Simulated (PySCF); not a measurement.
Geometry (Å), atoms numbered from 1 in this order:
```xyz
12

O     1.1383    2.5544    0.0628
C     0.5915    1.4916    0.0226
O    -0.7135    1.3589    0.3770
C    -1.3083    0.0816    0.1608
C    -0.2862   -1.0544    0.2868
Si    1.2647   -0.2662   -0.4318
H    -1.7691    0.0756   -0.8428
H    -2.1207   -0.0039    0.8965
H    -0.0993   -1.2860    1.3485
H    -0.6450   -1.9715   -0.2006
H     2.5448   -0.5819    0.2564
H     1.4039   -0.4194   -1.9090
```

Geometry: PBE0-D3(BJ)/def2-SVP; GIAO absolute shieldings from PySCF 2.14, gas phase, non-relativistic, averaged over equivalent atoms.

At mPW1PW91/pcSseg-1 (139 basis functions, 12 s wall time on 1 thread of an Arm Neoverse V1, shared host):
```csv
atoms,σ (ppm)
O1,-200.0
O3,62.8
C2,-0.5
C4,117.5
C5,171.3
Si6,416.2
H7/H8,27.07
H11/H12,27.28
H9/H10,29.94
```

Question: What do these become at WP04/pcSseg-1?

Answer: 
```
  atoms  σ at WP04/pcSseg-1  change
     O1              -189.8   +10.2
     O3                52.5   -10.3
     C2               -14.3   -13.8
     C4               103.2   -14.3
     C5               158.8   -12.5
    Si6               397.1   -19.1
  H7/H8               27.43   +0.36
H11/H12               28.03   +0.75
 H9/H10               30.29   +0.35
```

The largest change is at Si6 (silicon bonded to 2 C, 2 H, in a 5-membered ring). Cost: 139 basis functions, 12 s wall time on 1 thread of an Arm Neoverse V1, shared host. The order of the carbon signals is the same at both levels.
